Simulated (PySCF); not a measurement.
Gas-phase reaction: 3 BF₃.H₂O + 3 HBO₂ ⇌ 3 BHF₂ + 3 H₂O₂ + B₃O₃F₃

Computed with PySCF and rigid-rotor harmonic-oscillator thermochemistry at 1 bar. S°(298 K) at PBE0/def2-TZVP differs from the NASA 1993 table for H₂O₂ (-8 J/mol/K); whether the harmonic model or the table's entry is off was not settled. † marks an energy on the PBE0/def2-TZVP geometry and frequencies; other levels use their own. CCSD(T) freezes the core. All species are closed-shell singlets. No R ln 2 is added for the mirror-image form of H₂O₂. Adducts (BF₃.H₂O) have no counterpoise correction, and HF, PBE, BLYP, B3LYP and PBE0 lack dispersion. BF₃.H₂O: computed as isolated molecules; such fragments, hydroxides, amides, oligomers or adducts are transient or little studied in the gas. CCSD(T) isn't extrapolated to the basis-set limit. The harmonic model lacks anharmonicity and excited electronic states, which grow with temperature; levels with a mode under 35 cm⁻¹ are left out. Internal rotation in BF₃.H₂O, H₂O₂ is treated as a harmonic vibration of one conformer, which makes the entropy rough.

```csv
level,"ΔE electronic, kJ","ΔH°(298 K), kJ","ΔS°(298 K), J/K","ΔG°(1400 K), kJ"
CCSD(T)/def2-SVP†,933,923,66,869
PBE0/def2-QZVP†,852,842,66,788
PBE0/def2-SVP†,893,883,66,829
PBE0/def2-TZVP,846,836,66,782
ωB97M-V/def2-TZVP†,871,861,66,807
ωB97X-V/def2-TZVP†,829,819,66,765
```
ΔH° is lowest at ωB97X-V/def2-TZVP† and highest at CCSD(T)/def2-SVP†. No reference value is set beside these.
